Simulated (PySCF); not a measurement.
C2H5Ga, singlet, geometry from GFN2-xTB (such geometries of metal compounds can be far from the true shape); PySCF with M062X/6-31G*, IEF-PCM(acetonitrile).

Input for PySCF:
```python
from pyscf import gto, scf, dft, solvent

mol = gto.Mole()
mol.atom = '''
    Ga   -0.071319    0.090295    0.733806
    H    -0.886100    1.443076    0.804955
    H     0.306161   -0.590981    2.112374
    C     0.393416   -0.612460   -1.088303
    C    -0.018223    0.112412   -2.124432
    H     0.950097   -1.531709   -1.266553
    H     0.164517   -0.151664   -3.158087
    H    -0.574949    1.032432   -1.964254
'''
mol.basis = '6-31g*'
mol.charge = 0
mol.spin = 0
mol.verbose = 4
mol.build()

mf = dft.RKS(mol)
mf.xc = 'm062x'
mf = mf.PCM()
mf.with_solvent.method = 'IEF-PCM'
mf.with_solvent.eps = 35.688
mf.kernel()
```

It wrote (shortened):

```
PySCF version 2.14.0

[INPUT] verbose = 4
[INPUT] num. atoms = 8
[INPUT] num. electrons = 48
[INPUT] charge = 0
[INPUT] spin (= nelec alpha-beta = 2S) = 0
[INPUT] symmetry False subgroup None
[INPUT] Mole.unit = angstrom
[INPUT] Symbol           X                Y                Z      unit          X                Y                Z       unit  Magmom
[INPUT]  1 Ga    -0.071319000000   0.090295000000   0.733806000000 AA   -0.134773377478   0.170632820418   1.386692368563 Bohr   0.0
[INPUT]  2 H     -0.886100000000   1.443076000000   0.804955000000 AA   -1.674486318977   2.727018416933   1.521144492599 Bohr   0.0
[INPUT]  3 H      0.306161000000  -0.590981000000   2.112374000000 AA    0.578560440023  -1.116792234822   3.991808332652 Bohr   0.0
[INPUT]  4 C      0.393416000000  -0.612460000000  -1.088303000000 AA    0.743448493022  -1.157381662251  -2.056594610543 Bohr   0.0
[INPUT]  5 C     -0.018223000000   0.112412000000  -2.124432000000 AA   -0.034436479168   0.212427893115  -4.014594650262 Bohr   0.0
[INPUT]  6 H      0.950097000000  -1.531709000000  -1.266553000000 AA    1.795423121771  -2.894510512531  -2.393438292246 Bohr   0.0
[INPUT]  7 H      0.164517000000  -0.151664000000  -3.158087000000 AA    0.310892072835  -0.286603422956  -5.967919507549 Bohr   0.0
[INPUT]  8 H     -0.574949000000   1.032432000000  -1.964254000000 AA   -1.086496145593   1.951013722237  -3.711902099081 Bohr   0.0

nuclear repulsion = 152.973886828773
number of shells = 34
number of NR pGTOs = 169
number of NR cGTOs = 70
basis = 6-31g*
ecp = {}

******** <class 'pyscf.solvent._attach_solvent.PCMRKS'> ********
method = PCMRKS
initial guess = minao
damping factor = 0
level_shift factor = 0
DIIS = <class 'pyscf.scf.diis.CDIIS'>
diis_start_cycle = 1
diis_space = 8
diis_damp = 0
SCF conv_tol = 1e-09
SCF conv_tol_grad = None
SCF max_cycles = 50
direct_scf = True
direct_scf_tol = 1e-13
XC library pyscf.dft.libxc version 7.1.2
    S. Lehtola, C. Steigemann, M. J. T. Oliveira, and M. A. L. Marques,  SoftwareX 7, 1–5 (2018)
XC functionals = m062x
    Y. Zhao and D. G. Truhlar,  Theor. Chem. Acc. 120, 215 (2008)
    Y. Zhao and D. G. Truhlar,  Theor. Chem. Acc. 120, 215 (2008)
radial grids:
    Treutler-Ahlrichs [JCP 102, 346 (1995); DOI:10.1063/1.469408] (M4) radial grids

becke partition: Becke, JCP 88, 2547 (1988); DOI:10.1063/1.454033
pruning grids: <function nwchem_prune>
grids dens level: 3
symmetrized grids: False
atomic radii adjust function: <function treutler_atomic_radii_adjust>
small_rho_cutoff = 0
******** <class 'pyscf.solvent.pcm.PCM'> (In testing) ********

WARN: PCM is an experimental feature. It is still in testing.
Features and APIs may be changed in the future.

lebedev_order = 29 (302 grids per sphere)
eps = 35.688
frozen = False
Set gradient conv threshold to 3.16228e-05
Initial guess from minao.
tot grids = 98184
PCM E_diel = -0.000559868985093377
Solvent Energy = -0.000559868985093377
init E= -2003.25139349412
  HOMO = -0.291964672622189  LUMO = -0.0642131987294894  gap/eV = 6.19743
PCM E_diel = -0.00576536609058037
Solvent Energy = -0.00576536609058037
cycle= 1 E= -2003.66291120578  delta_E= -0.412  |g|= 0.315  |ddm|= 2.56
  HOMO = -0.292733030185645  LUMO = -0.0332226984634216  gap/eV = 7.06164
PCM E_diel = -0.00366679001474497
Solvent Energy = -0.00366679001474497
cycle= 2 E= -2003.67035131723  delta_E= -0.00744  |g|= 0.295  |ddm|= 0.523
  HOMO = -0.33058503133938  LUMO = -0.0320550153463501  gap/eV = 8.12342
PCM E_diel = -0.0041299187120215
Solvent Energy = -0.0041299187120215
cycle= 3 E= -2003.6859387461  delta_E= -0.0156  |g|= 0.026  |ddm|= 0.225
  HOMO = -0.328966644217435  LUMO = -0.0308284185079262  gap/eV = 8.11275
PCM E_diel = -0.00425872385897542
Solvent Energy = -0.00425872385897542
cycle= 4 E= -2003.68602764748  delta_E= -8.89e-05  |g|= 0.0148  |ddm|= 0.0339
  HOMO = -0.328783757136732  LUMO = -0.0304626051486001  gap/eV = 8.11773
PCM E_diel = -0.00422024939205433
Solvent Energy = -0.00422024939205433
cycle= 5 E= -2003.68608355864  delta_E= -5.59e-05  |g|= 0.00279  |ddm|= 0.0131
  HOMO = -0.328669066590176  LUMO = -0.0305946981079703  gap/eV = 8.11102
PCM E_diel = -0.00422227719212727
Solvent Energy = -0.00422227719212727
cycle= 6 E= -2003.68608557425  delta_E= -2.02e-06  |g|= 0.000956  |ddm|= 0.00304
  HOMO = -0.328817785131102  LUMO = -0.0306495709017525  gap/eV = 8.11357
PCM E_diel = -0.00422285122758279
Solvent Energy = -0.00422285122758279
cycle= 7 E= -2003.68608578003  delta_E= -2.06e-07  |g|= 0.000167  |ddm|= 0.0011
  HOMO = -0.328789263765028  LUMO = -0.0306332823790778  gap/eV = 8.11324
PCM E_diel = -0.00422433252256198
Solvent Energy = -0.00422433252256198
cycle= 8 E= -2003.68608579214  delta_E= -1.21e-08  |g|= 2.65e-05  |ddm|= 0.000382
  HOMO = -0.328790909978012  LUMO = -0.0306331746642945  gap/eV = 8.11329
PCM E_diel = -0.00422459040799671
Solvent Energy = -0.00422459040799671
cycle= 9 E= -2003.68608579265  delta_E= -5.09e-10  |g|= 5.7e-06  |ddm|= 8.65e-05
  HOMO = -0.328790678061113  LUMO = -0.0306332641400875  gap/eV = 8.11328
PCM E_diel = -0.00422463436875648
Solvent Energy = -0.00422463436875648
Extra cycle  E= -2003.68608579267  delta_E= -2.23e-11  |g|= 3.06e-06  |ddm|= 1.21e-05
converged SCF energy = -2003.68608579267
```
